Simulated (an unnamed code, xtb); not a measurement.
One start, two levels: HfI4 (intended: SMILES [I][Hf]([I])([I])[I]), bond Hf1-I3 stretched by 0.9 A.

```xyz
5

Hf    -0.0239    -0.1544    -0.0881
I     -0.0157     0.3071    -2.8229
I      0.4905     3.0137     1.7018
I     -2.4638    -1.2494     0.6529
I      2.0131    -1.9170     0.5563
```
Charge 0, spin multiplicity 1.

With GFN2-xTB in xtb 6.7.1 the first stationary point (minimum) lies 1.38 eV below the start; the intended bonds are there; point group Td.

**Question.** What does PBE-D3(BJ)/def2-TZVP with def2 ECPs, restricted (unnamed code) give from the same start?

**Answer.** The same connectivity: the first stationary point (minimum) lies 1.98 eV below the start; the intended bonds are there; point group Td.
Bonds (Å): Hf1–I2 2.690, Hf1–I3 2.690, Hf1–I4 2.690, Hf1–I5 2.690; angles (°): I2–Hf1–I3 109.5, I2–Hf1–I4 109.5, I2–Hf1–I5 109.5, I3–Hf1–I4 109.5, I3–Hf1–I5 109.5, I4–Hf1–I5 109.5. Spin–orbit coupling is left out, which matters for heavy atoms. Bonds are judged by distance (1.2 times the sum of covalent radii, 1.32 for bridging hydrogen, 1.5 where pieces are held stiffly; atoms across a flat four-ring of two O, N, S or halogen bridges, and doubly bridged s-block atoms, are not joined).
